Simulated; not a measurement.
Th+, configuration [Rn] 6d0.75 7s2 7p0.25 (fractional occupations, a model configuration). Method: Dirac Kohn-Sham, BLYP, spin-unpolarised, spherical densities, point nucleus; open shells fill j = l - 1/2 first; computed with a radial shooting solver on a logarithmic mesh with Libxc functionals.

Unscreened Slater integrals over Kohn-Sham orbitals (hartree). Large and small components are both included. Empty in this configuration: 6d5/2.

integral,value
"F0(7p1/2,7p1/2)",0.20160
"F0(7p1/2,6d3/2)",0.23564
"G1(7p1/2,6d3/2)",0.069339
"F0(7p1/2,7s1/2)",0.21847
"G1(7p1/2,7s1/2)",0.14151
"F0(7p1/2,6p3/2)",0.24928
"G2(7p1/2,6p3/2)",0.017322
"F0(7p1/2,6d5/2)",0.23362
"G3(7p1/2,6d5/2)",0.055074
"F0(6d3/2,6d3/2)",0.32499
"F2(6d3/2,6d3/2)",0.17234
"F0(6d3/2,7s1/2)",0.27067
"G2(6d3/2,7s1/2)",0.096219
"F0(6d3/2,6p3/2)",0.37482
"F2(6d3/2,6p3/2)",0.18222
"G1(6d3/2,6p3/2)",0.20574
"G3(6d3/2,6p3/2)",0.12881
"F0(6d3/2,6d5/2)",0.31838
"F2(6d3/2,6d5/2)",0.16855
"G2(6d3/2,6d5/2)",0.16823
"G4(6d3/2,6d5/2)",0.11218
"F0(7s1/2,7s1/2)",0.24274
"F0(7s1/2,6p3/2)",0.29277
"G1(7s1/2,6p3/2)",0.035156
"F0(7s1/2,6d5/2)",0.26741
"G2(7s1/2,6d5/2)",0.10236
"F0(6p3/2,6p3/2)",0.46726
"F2(6p3/2,6p3/2)",0.25571
"F0(6p3/2,6d5/2)",0.36400
"F2(6p3/2,6d5/2)",0.17242
"G1(6p3/2,6d5/2)",0.18697
"G3(6p3/2,6d5/2)",0.11739
"F0(6d5/2,6d5/2)",0.31222
"F2(6d5/2,6d5/2)",0.16548
"F4(6d5/2,6d5/2)",0.11028

Time and hardware: the calculation behind this took 0.22 s (wall time) on one thread (processor not recorded).
